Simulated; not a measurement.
Question: The mean radii <r> (bohr) of the occupied orbitals of an atom or ion are listed with their occupations. All-electron calculation, scalar-relativistic Kohn-Sham, r2SCAN, spin-polarised, spherical densities, finite nucleus; meta-GGA in the generalised Kohn-Sham scheme; Fermi nuclear charge, rms radius of each element as measured or else 0.836 A^(1/3) + 0.57 fm. Program: a radial shooting solver on a logarithmic mesh with Libxc functionals.

orbital  occ.      <r>
1s down     1  0.01181
1s up       1  0.01181
2s up       1  0.04949
2s down     1  0.04949
2p up       3  0.04751
2p down     3  0.04751
3s up       1   0.1280
3s down     1   0.1280
3p up       3   0.1345
3p down     3   0.1345
3d up       5   0.1232
3d down     5   0.1231
4s up       1   0.2746
4s down     1   0.2747
4p up       3   0.2999
4p down     3   0.2999
4d up       5   0.3100
4d down     5   0.3100
4f up       7   0.2996
4f down     7   0.2996
5s up       1   0.5582
5s down     1   0.5579
5p up       3   0.6334
5p down     3   0.6330
5d up       5   0.7302
5d down     5   0.7300
6s up       1    1.233
6s down     1    1.236
6p up       3    1.565
6p down     3    1.571
5f up       7    1.069
5f down     6    1.077

Name the element and its charge. Open shells, if any, are filled with parallel spins first.

Answer: Z = 101, mendelevium, charge +2: Md2+ in [Rn] 5f13. The 1s radius gives Z: for a bare nucleus <r> = (2 gamma + 1)/(2Z) with gamma = sqrt(1 - (Z/c)^2), 0.01164 bohr for Z = 101, and screening makes it slightly larger (0.01181 here). The occupations add up to 99, and the charge is Z minus that.

Cost: the run behind this needed 0.33 s (wall time) on one thread (processor not recorded).
